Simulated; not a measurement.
Reactions of BH$_{4}$NO$_{2}$, SMILES `NB(O)O`.

Isolated molecules relaxed with PBE0-D4/def2-TZVP; ΔE leaves out vibrations. CBS: MP2 limit from def2 TZ/QZ plus the TZ coupled-cluster correction, frozen cores. This one scheme is used for every species. DFT in def2-TZVPP. Elements past krypton have def2 core potentials. For Se, Te outer-core shells are correlated without core-valence functions, which leaves a few kJ/mol of doubt a bond. Scalar relativity is left out up to krypton. One conformer a species, not always the lowest.

```tsv
reaction	PBE-D4 (kcal/mol)	r2SCAN-D4 (kcal/mol)	ωB97X-V (kcal/mol)	B2PLYP (kcal/mol)
`NB(O)O` + `C[SiH2]O` → `C[SiH2]OB(O)O` + NH₃	-9.4	-10.5	-10.4	-10.1
`NB(O)O` + `CC(C)[TeH]` → `CC(C)[Te]B(O)O` + NH₃	9.5	11.2	12.0	12.5
`NB(O)O` + `[SiH3][TeH]` → `OB(O)[Te][SiH3]` + NH₃	9.0	11.3	12.3	12.6
`NB(O)O` + HCl → `NB(O)Cl` + H₂O	3.3	4.5	4.8	5.3
`NB(O)O` + H₂Se → `NB(O)[SeH]` + H₂O	14.6	16.7	16.9	17.3
`NB(O)O` + `CC[TeH]` → `CC[Te]B(O)O` + NH₃	9.5	11.4	12.1	12.8
```

Task: Give the CCSD(T)/CBS values in the same order. (Estimate.)

Result: The calculation gave: -10.7, 10.3, 10.6, 4.4, 15.1, 10.5 kcal/mol.

Largest T1 diagnostic: 0.012, for `OB(O)[Te][SiH3]`.

Wall times of runs on species here: PBE0-D4/def2-TZVP vibrational analysis (13 runs), 0.8 s to 3 min each. They ran on 2 to 4 threads of various AMD EPYC, Arm Neoverse and Intel Xeon processors (where recorded), plus one NVIDIA H100 GPU for one of the runs. Some shared hosts and GPUs; development build.
